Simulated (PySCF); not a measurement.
## Heavy-atom effects in SMILES N#[C][Pd]([C]#N)(<-[P](F)(F)F)<-[P](F)(F)F, C2F6N2P2Pd

Bonds: Pd1-C2 1.969 Å, Pd1-C4 1.971 Å, Pd1-P6 2.265 Å, Pd1-P10 2.269 Å, C2-N3 1.162 Å, C4-N5 1.162 Å, P6-F7 1.562 Å, P6-F8 1.577 Å, P6-F9 1.564 Å, P10-F11 1.560 Å, P10-F12 1.572 Å, P10-F13 1.572 Å.

Calculated values (PySCF 2.14.0): GIAO shieldings, PBE0/pcSseg-1 (x2c-TZVPall-2c with s functions decontracted on Pd), gas phase, finite nuclei, PBE0-D3(BJ)/def2-SVP geometry.

Equivalent atoms are averaged.

Isotropic shieldings, scalar-relativistic X2C:
| atoms | σ (ppm) |
| --- | --- |
| Pd1 | 941 |
| F7/F8/F9/F11/F12/F13 | 192.2 |
| N3/N5 | -123.6 |
| C2/C4 | 65.6 |

Task: What does spin–orbit coupling add to each value?

Result: 
```json
{"atoms": "Pd1", "place against the nearest atom past Zn": "itself", "spin change": "+660", "σ, full (ppm)": "1600"}
{"atoms": "F7/F8/F9/F11/F12/F13", "place against the nearest atom past Zn": "2 bonds away", "spin change": "+2.6", "σ, full (ppm)": "194.8"}
{"atoms": "N3/N5", "place against the nearest atom past Zn": "2 bonds away", "spin change": "+1.1", "σ, full (ppm)": "-122.4"}
{"atoms": "C2/C4", "place against the nearest atom past Zn": "bonded", "spin change": "+16.1", "σ, full (ppm)": "81.6"}
```

Spin change: spin–orbit X2C less spin-free X2C; at a heavy nucleus it also holds the spin-dependent field terms, which shield all compounds of the element alike (a few ppm at F already). At C2/C4 (bonded): shielded by 16.1 ppm, so its chemical shift falls against a spin-free estimate.

Task: How much does spin–orbit coupling lower the total energy, and what happens to the HOMO–LUMO gap?

Result: With screened-nuclear spin–orbit coupling the energy falls by 13.0 eV, nearly all of it in the cores of the heavy atoms; the gap stays at 6.08 eV.

Time and hardware: of two timed runs behind this (inputs of 13 atoms), the shorter took 2.6 min of wall time and the longer 13 min, on one thread of Intel Xeon 6975P-C. The hosts were shared, so the times are rough.
